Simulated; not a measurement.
Task: Method: Dirac Kohn-Sham, PBEsol, spin-unpolarised, spherical densities, finite nucleus; open shells fill j = l - 1/2 first; Fermi nuclear charge, rms radius of each element as measured or else 0.836 A^(1/3) + 0.57 fm; computed with a radial shooting solver on a logarithmic mesh with Libxc functionals. Each species is in its NIST ground configuration. Rank Es+, Pu+, Bk+, Lr+, Th+, U+, Md+, Fm+, Pa+, Am+, Cf+, No+, Cm+, Ac+, Np+ by radius at which the density is 0.001 e/bohr^3 (bohr), largest first.

Result: Ac+ 5.14, Th+ 5.09, Pa+ 5.03, U+ 4.98, Cm+ 4.80, Np+ 4.73, Pu+ 4.58, Lr+ 4.56, Am+ 4.54, Bk+ 4.46, Cf+ 4.42, Es+ 4.39, Fm+ 4.36, Md+ 4.32, No+ 4.29.

Timing: 30 timed runs behind this took 0.22 to 0.29 s of wall time each (median 0.25 s), on one thread (processor not recorded).
